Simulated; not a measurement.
Species: U LII. Configuration: [Ar] 3d10 4s2 4p5 4d5 5p1 (not the ground configuration).

All-electron calculation, scalar-relativistic Kohn-Sham, AM05, spin-polarised, spherical densities, point nucleus; open shells are filled with parallel spins first (spin-orbit coupling, left out, can overturn this in heavy ions). Program: a radial shooting solver on a logarithmic mesh with Libxc functionals.

Energy parts (eV):
part                       energy
total                  -708554.61
kinetic                 843189.15
electron-nucleus      -1683485.16
Hartree                 141275.12
exchange-correlation     -9533.72

Orbitals (lengths in bohr, moments of r in powers of bohr):
orbital  occ.  eigenvalue (eV)      <r>
1s up       1        -118687.2  0.01364
1s down     1        -118684.8  0.01364
2s up       1        -24348.00  0.05727
2s down     1        -24339.32  0.05726
2p up       3        -20669.90  0.05338
2p down     3        -20661.66  0.05337
3s up       1        -8049.828   0.1464
3s down     1        -8043.444   0.1464
3p up       3        -7022.577   0.1501
3p down     3        -7015.549   0.1500
3d up       5        -6158.228   0.1361
3d down     5        -6149.707   0.1360
4s up       1        -3681.766   0.2957
4s down     1        -3658.580   0.2957
4p up       3        -3307.348   0.3102
4p down     2        -3284.389   0.3104
4d up       5        -2964.954   0.3083
4d down     0        -2941.970   0.3084
4f up       0        -2658.031   0.2831
4f down     0        -2638.272   0.2825
5s up       0        -2088.052   0.5084
5s down     0        -2072.046   0.5100
5p up       1        -1919.202   0.5343
5p down     0        -1904.168   0.5364
5d up       0        -1759.044   0.5450
5d down     0        -1744.676   0.5475
6p up       0        -1256.726   0.8173

The highest occupied level is 5p up at -1919.2 eV. The configuration is held as typed, so some empty levels lie below it. Spin moment in Bohr magnetons: 7.

Cost: the calculation behind this took 0.24 s on one thread (processor not recorded).
